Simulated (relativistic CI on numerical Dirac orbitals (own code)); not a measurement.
Radial Dirac CI calculation of Po⁵⁺: levels, rates and radial parameters.

Command:

```sh
python run_levels.py task.json out
```

Input:

```
atom Po  Z=84  charge=5  electrons=79
nucleus A=209  rms_radius_fm=5.5628
hamiltonian dirac-coulomb  breit=on  qed=on  c_scale=1
orbitals kli  potential=per-configuration
slater_scale 0.85
correlation p86
mixing on
configurations
  [Xe] 4f14 5d10 6s
  [Xe] 4f14 5d10 6p
  [Xe] 4f14 5d10 6d
  [Xe] 4f14 5d9 6s2
  [Xe] 4f14 5d10 6f
  [Xe] 4f14 5d10 5f
  [Xe] 4f14 5d10 7s
  [Xe] 4f14 5d9 5f 6s
  [Xe] 4f14 5d8 6s 6p2
  [Xe] 4f14 5d9 6s 6p
  [Xe] 4f14 5d10 7p
  [Xe] 4f14 5d9 6p2
  [Xe] 4f14 5d9 5g 6s
  [Xe] 4f14 5d10 7d
  [Xe] 4f14 5d10 8s
  [Xe] 4f14 5d8 6s2 6p
  [Xe] 4f14 5d10 8p
  [Xe] 4f14 5d10 5g
  [Xe] 4f14 5d10 8d
  [Xe] 4f14 5d10 7f
  [Xe] 4f14 5d8 5f2 6s
  [Xe] 4f14 5d10 9s
  [Xe] 4f14 5d8 6s 6d2
  [Xe] 4f14 5d9 6p 6d
  [Xe] 4f14 5d9 5f 6p
  [Xe] 4f14 5d9 6s 6d
  [Xe] 4f14 5d10 10s
  [Xe] 4f14 5d9 6s 7s
  [Xe] 4f14 5d9 6s 7p
  [Xe] 4f14 5d8 6s2 6d
  [Xe] 4f14 5d8 5f 6s2
  [Xe] 4f14 5d9 7s2
  [Xe] 4f14 5d9 5f 7s
  [Xe] 4f14 5d9 6p 6f
  [Xe] 4f14 5d9 5f2
  [Xe] 4f14 5d8 6s2 6f
  [Xe] 4f14 5d8 6s 6p 6d
  [Xe] 4f14 5d9 6s 7d
  [Xe] 4f14 5d9 6s 6f
  [Xe] 4f14 5d9 6s 8s
end
```

Hardware: one thread of Neoverse-V1, on a shared host. Rates were computed among at most 60 levels.

Problem. How large is the problem, and how long does it take?

Solution. 3436 determinants at the lowest M give 3436 levels; 396 SCF iterations in all; about 6.7 s of CPU and 0.21 GiB at the peak.
